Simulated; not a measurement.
U+, configuration [Rn] 5f3 7s2.

All-electron calculation, scalar-relativistic Kohn-Sham, r2SCAN, spin-polarised, spherical densities, finite nucleus; open shells are filled with parallel spins first (spin-orbit coupling, left out, can overturn this in heavy ions); meta-GGA in the generalised Kohn-Sham scheme; Fermi nuclear charge, rms radius 5.8571 fm. Program: a radial shooting solver on a logarithmic mesh with Libxc functionals.

Energy parts (eV):
part                       energy
total                  -760954.02
kinetic                 893725.87
electron-nucleus      -1924436.46
Hartree                 282597.28
exchange-correlation    -12840.71

Orbitals (lengths in bohr, moments of r in powers of bohr; r(90%) holds 90 % of the orbital's charge):
[
 {"orbital": "1s down", "occ.": "1", "eigenvalue (eV)": "-116058.2", "r(90%)": "0.0253", "<r^2>": "0.0002620", "<1/r>": "122.6"},
 {"orbital": "1s up", "occ.": "1", "eigenvalue (eV)": "-116058.2", "r(90%)": "0.0253", "<r^2>": "0.0002620", "<1/r>": "122.6"},
 {"orbital": "2s down", "occ.": "1", "eigenvalue (eV)": "-21743.80", "r(90%)": "0.0896", "<r^2>": "0.003912", "<1/r>": "28.91"},
 {"orbital": "2s up", "occ.": "1", "eigenvalue (eV)": "-21743.79", "r(90%)": "0.0896", "<r^2>": "0.003912", "<1/r>": "28.91"},
 {"orbital": "2p down", "occ.": "3", "eigenvalue (eV)": "-18075.35", "r(90%)": "0.0874", "<r^2>": "0.003497", "<1/r>": "24.15"},
 {"orbital": "2p up", "occ.": "3", "eigenvalue (eV)": "-18075.34", "r(90%)": "0.0874", "<r^2>": "0.003497", "<1/r>": "24.15"},
 {"orbital": "3s up", "occ.": "1", "eigenvalue (eV)": "-5510.712", "r(90%)": "0.217", "<r^2>": "0.02502", "<1/r>": "10.67"},
 {"orbital": "3s down", "occ.": "1", "eigenvalue (eV)": "-5510.340", "r(90%)": "0.217", "<r^2>": "0.02502", "<1/r>": "10.67"},
 {"orbital": "3p up", "occ.": "3", "eigenvalue (eV)": "-4488.469", "r(90%)": "0.228", "<r^2>": "0.02684", "<1/r>": "9.328"},
 {"orbital": "3p down", "occ.": "3", "eigenvalue (eV)": "-4488.084", "r(90%)": "0.228", "<r^2>": "0.02684", "<1/r>": "9.328"},
 {"orbital": "3d up", "occ.": "5", "eigenvalue (eV)": "-3596.618", "r(90%)": "0.214", "<r^2>": "0.02238", "<1/r>": "8.645"},
 {"orbital": "3d down", "occ.": "5", "eigenvalue (eV)": "-3596.330", "r(90%)": "0.214", "<r^2>": "0.02238", "<1/r>": "8.645"},
 {"orbital": "4s up", "occ.": "1", "eigenvalue (eV)": "-1418.472", "r(90%)": "0.457", "<r^2>": "0.1156", "<1/r>": "4.649"},
 {"orbital": "4s down", "occ.": "1", "eigenvalue (eV)": "-1418.287", "r(90%)": "0.458", "<r^2>": "0.1156", "<1/r>": "4.648"},
 {"orbital": "4p up", "occ.": "3", "eigenvalue (eV)": "-1083.257", "r(90%)": "0.497", "<r^2>": "0.1347", "<1/r>": "4.098"},
 {"orbital": "4p down", "occ.": "3", "eigenvalue (eV)": "-1083.130", "r(90%)": "0.497", "<r^2>": "0.1348", "<1/r>": "4.097"},
 {"orbital": "4d up", "occ.": "5", "eigenvalue (eV)": "-743.2611", "r(90%)": "0.529", "<r^2>": "0.1473", "<1/r>": "3.699"},
 {"orbital": "4d down", "occ.": "5", "eigenvalue (eV)": "-743.1099", "r(90%)": "0.529", "<r^2>": "0.1473", "<1/r>": "3.698"},
 {"orbital": "4f up", "occ.": "7", "eigenvalue (eV)": "-383.5412", "r(90%)": "0.550", "<r^2>": "0.1474", "<1/r>": "3.351"},
 {"orbital": "4f down", "occ.": "7", "eigenvalue (eV)": "-383.2259", "r(90%)": "0.549", "<r^2>": "0.1473", "<1/r>": "3.351"},
 {"orbital": "5s up", "occ.": "1", "eigenvalue (eV)": "-322.3182", "r(90%)": "0.945", "<r^2>": "0.5011", "<1/r>": "2.082"},
 {"orbital": "5s down", "occ.": "1", "eigenvalue (eV)": "-321.2107", "r(90%)": "0.943", "<r^2>": "0.4992", "<1/r>": "2.088"},
 {"orbital": "5p up", "occ.": "3", "eigenvalue (eV)": "-219.2777", "r(90%)": "1.07", "<r^2>": "0.6362", "<1/r>": "1.800"},
 {"orbital": "5p down", "occ.": "3", "eigenvalue (eV)": "-217.6801", "r(90%)": "1.07", "<r^2>": "0.6331", "<1/r>": "1.806"},
 {"orbital": "5d up", "occ.": "5", "eigenvalue (eV)": "-109.2399", "r(90%)": "1.29", "<r^2>": "0.8898", "<1/r>": "1.493"},
 {"orbital": "5d down", "occ.": "5", "eigenvalue (eV)": "-107.1327", "r(90%)": "1.29", "<r^2>": "0.8856", "<1/r>": "1.499"},
 {"orbital": "6s up", "occ.": "1", "eigenvalue (eV)": "-57.2824", "r(90%)": "2.09", "<r^2>": "2.418", "<1/r>": "0.8956"},
 {"orbital": "6s down", "occ.": "1", "eigenvalue (eV)": "-55.2906", "r(90%)": "2.11", "<r^2>": "2.463", "<1/r>": "0.8863"},
 {"orbital": "6p up", "occ.": "3", "eigenvalue (eV)": "-31.9739", "r(90%)": "2.58", "<r^2>": "3.630", "<1/r>": "0.7191"},
 {"orbital": "6p down", "occ.": "3", "eigenvalue (eV)": "-30.5081", "r(90%)": "2.62", "<r^2>": "3.731", "<1/r>": "0.7083"},
 {"orbital": "5f up", "occ.": "3", "eigenvalue (eV)": "-11.3525", "r(90%)": "2.33", "<r^2>": "2.552", "<1/r>": "0.9295"},
 {"orbital": "7s up", "occ.": "1", "eigenvalue (eV)": "-10.0921", "r(90%)": "5.27", "<r^2>": "15.20", "<1/r>": "0.3391"},
 {"orbital": "7s down", "occ.": "1", "eigenvalue (eV)": "-9.7319", "r(90%)": "5.43", "<r^2>": "16.08", "<1/r>": "0.3293"},
 {"orbital": "5f down", "occ.": "0", "eigenvalue (eV)": "-9.1381", "r(90%)": "2.44", "<r^2>": "2.784", "<1/r>": "0.9122"}
]

The highest occupied level is 7s down at -9.732 eV. Spin moment in Bohr magnetons: 3.

The calculation behind this needed 0.43 s on one thread (processor not recorded).
